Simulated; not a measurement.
Results of a calculation; reference values are marked as such.
Correlation energies from several functionals, in hartree. Species: Yb [Xe] 4f14 6s2; Rb [Kr] 5s1; Ne [Ne]; Rf3+ [Rn] 5f14 7s1. Level of theory: non-relativistic Kohn-Sham, r2SCAN, spin-polarised, spherical densities, point nucleus; meta-GGA in the generalised Kohn-Sham scheme (a radial shooting solver on a logarithmic mesh with Libxc functionals). Every spin shell is full or empty, so the densities are truly spherical. Functionals are evaluated on that one density, not self-consistently.

| functional | Yb | Rb | Ne | Rf3+ |
|---|---|---|---|---|
| PW92 | -7.1103 | -3.3448 | -0.74144 | -11.073 |
| VWN5 | -7.1399 | -3.3598 | -0.74502 | -11.116 |
| PZ | -7.1138 | -3.3428 | -0.73877 | -11.088 |
| Chachiyo | -7.0283 | -3.2971 | -0.72588 | -10.965 |
| PBE | -4.1299 | -1.8002 | -0.34863 | -6.6681 |
| PBEsol | -4.6370 | -2.0558 | -0.40992 | -7.4164 |
| LYP | -3.7353 | -1.7821 | -0.38331 | -5.6723 |
| P86 | -4.6553 | -2.0503 | -0.38671 | -7.4581 |
| OP (B88) | -3.6472 | -1.7201 | -0.37835 | -5.5966 |
| revTPSS | -4.1703 | -1.8292 | -0.36276 | -6.7071 |
| Tao-Mo | -4.0306 | -1.7205 | -0.31276 | -6.5511 |

Run times: 4 timed runs behind this took 0.16 to 0.48 s of wall time each, on one thread (processor not recorded).
